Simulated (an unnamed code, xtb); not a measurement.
System: AlH₄ (charge -1, singlet). SMILES: [AlH4-]

Atoms: Al1, H2, H3, H4, H5. Bonds: Al1-H2, Al1-H3, Al1-H4, Al1-H5.

Optimised bond lengths (Å) and angles (degrees) at several levels: GFN2-xTB with xtb; SVWN5/def2-TZVP with the unnamed code; r2SCAN/def2-TZVP with the unnamed code; B3LYP-D3(BJ)/def2-TZVP with the unnamed code; PBE0/def2-TZVP with the unnamed code; wB97X-V/def2-TZVP with the unnamed code; MP2/def2-TZVP with the unnamed code.

```json
[
 {"coordinate": "Al1-H2", "GFN2-xTB": "1.628", "SVWN5/def2-TZVP": "1.648", "r2SCAN/def2-TZVP": "1.645", "B3LYP-D3(BJ)/def2-TZVP": "1.641", "PBE0/def2-TZVP": "1.647", "wB97X-V/def2-TZVP": "1.645", "MP2/def2-TZVP": "1.639"},
 {"coordinate": "H2-Al1-H3", "GFN2-xTB": "109.5", "SVWN5/def2-TZVP": "109.5", "r2SCAN/def2-TZVP": "109.5", "B3LYP-D3(BJ)/def2-TZVP": "109.5", "PBE0/def2-TZVP": "109.5", "wB97X-V/def2-TZVP": "109.5", "MP2/def2-TZVP": "109.5"}
]
```
